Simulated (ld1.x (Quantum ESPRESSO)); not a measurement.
iodine (I): excitation energies, all-electron against ultrasoft

ld1.x (Quantum ESPRESSO) 7.5 input, shortened:

```
&input
   title='I', zed=53., rel=2, dft='PBE', iswitch=3,
   config='[Kr] 4d10 5s1.75 5p5.25', rel_dist='average'
 /
 &inputp
   pseudotype=3, tm=.true., lloc=-1, rcloc=1.00,
   nlcc=.true., rcore=0.50,
   which_augfun='PSQ', rmatch_augfun_nc=.true.
 /
6
5S  1  0   1.75   0.00  1.70  1.95  0.0
5S  1  0   0.00   1.20  1.70  1.95  0.0
5P  2  1   5.25   0.00  1.20  1.65  0.0
5P  2  1   0.00   0.05  1.20  1.65  0.0
4D  3  2  10.00   0.00  0.85  1.10  0.0
4D  3  2   0.00  -3.00  0.85  1.10  0.0
 &test
   configts(1)='4d10 5s1.75 5p5.25'
 /
```

Open shells are filled in proportion to 2j + 1 (rel_dist='average').

Energies are relative to the spin-unpolarised reference configuration 4d10 5s1.75 5p5.25; without spin polarisation the order of configurations can differ from experiment.

```tsv
valence configuration	charge	ΔE all-electron (eV)	error AE − PS (meV)
4d10 5s2 5p5	0	-2.575	-0.9
4d10 5s2 5p4	+1	8.582	-4.4
4d10 5s2 5p3	+2	28.457	-17
4d10 5s1 5p5	+1	19.516	-4.0
4d10 5s2 5p4.5	+0.5	1.970	-2.0
4d9 5s2 5p5	+1	55.621	-152
4d10 5s2 5p2	+3	57.819	-49
```

Note: ghost states, extra bound levels that the all-electron valence spectrum of the same l lacks: s at -2812.7 eV, p1/2 at -132.5 eV, p3/2 at -128.0 eV. A true bound ghost makes a file unfit for plane-wave use.

The calculation behind this took 2.1 s of wall time on one thread (processor not recorded).
